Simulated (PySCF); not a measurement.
Electron correlation in Ra (radium, neutral)

[Rn] 6d2, high-spin 3F determinant (an excited configuration). Calculation: PySCF 2.14, in ANO-RCC-VTZP (9s8p5d3f2g, 97 functions); scalar relativity by spin-free X2C-1e. Frozen: [Xe] 4f14 5d10; 10 electrons correlated.

MP2 pair energies summed by pair of shells (mhartree):

```json
{"pair": "6p-6p", "energy": "-91.03", "share (%)": "55.2"}
{"pair": "6p-6d", "energy": "-36.13", "share (%)": "21.9"}
{"pair": "6s-6p", "energy": "-27.85", "share (%)": "16.9"}
{"pair": "6s-6s", "energy": "-4.32", "share (%)": "2.6"}
{"pair": "6s-6d", "energy": "-2.94", "share (%)": "1.8"}
{"pair": "6d-6d", "energy": "-2.58", "share (%)": "1.6"}
```

Total MP2 correlation energy: -164.85 mhartree.

Same-spin part -45.86 and opposite-spin part -119.00 mhartree; SCS-MP2 scales them by 1/3 and 6/5 to -158.08 mhartree.
